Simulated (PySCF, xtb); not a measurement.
Al(H)(Cl)2(MeCN) (C₂H₄AlCl₂N), SMILES CC#N.[Cl][AlH][Cl] (of its parts, which are bonded in the computed structure), neutral, multiplicity 1.

GFN2-xTB run with xtb at its own geometry gives an orbital gap of 2.82 eV and a dipole moment of 8.62 D.

Coordinates come from a B3LYP-D3(BJ)/def2-SVP optimisation. The structure was generated by enumeration; whether it is a known compound was not checked.

Q: What does M06-2X/def2-TZVP in PySCF give? (The exact figures need the calculation; the answer reports its results.)

A: gap 8.86 eV (levels -9.19 and -0.34 eV), dipole 9.61 D.
